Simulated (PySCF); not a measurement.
# Ag(II): square planar complexes compared

All values are computed with PySCF: state-averaged CASSCF of the d shell with SC-NEVPT2, spin-free X2C, triple-zeta basis on the metal and double-zeta on the ligands, mean-field spin-orbit coupling; DFT geometries.

| complex | point group | M–L / Å | L–M–L / ° | solvent |
| --- | --- | --- | --- | --- |
| [AgF4]2- | D4h | 2.08 | 90–180 | water |
| [Ag(CN)4]2- | D4h | 2.17 | 90–180 | water |
| [Ag(H2O)4]2+ | Cs | 2.13 | 87–179 | water |
| [Ag(NH3)4]2+ | Ci | 2.19 | 89–180 | water |

For [Ag(CN)4]2-, [Ag(NH3)4]2+ the d shell alone is too small an active space: their values show what this model gives and aren't sound predictions.

(1) What are the ground states and moments?

## Answers

(1) 
| complex | shell | ground state (NEVPT2) | total orbital splitting (CASSCF fit) / cm⁻¹ | μeff(300 K) / μB |
| --- | --- | --- | --- | --- |
| [AgF4]2- | d9 | 2B1g | 19536 | 1.98 |
| [Ag(CN)4]2- | d9 | 2B1g | 30027 | 1.84 |
| [Ag(H2O)4]2+ | d9 | 2A' | 17812 | 1.98 |
| [Ag(NH3)4]2+ | d9 | 2Ag | 23452 | 1.89 |

Time and hardware: 4 timed runs behind this (inputs of 5 to 17 atoms) took 8.3 to 20 s of wall time each, on one thread of AMD EPYC 9R14 or Arm Neoverse V2. The hosts were shared with other jobs.
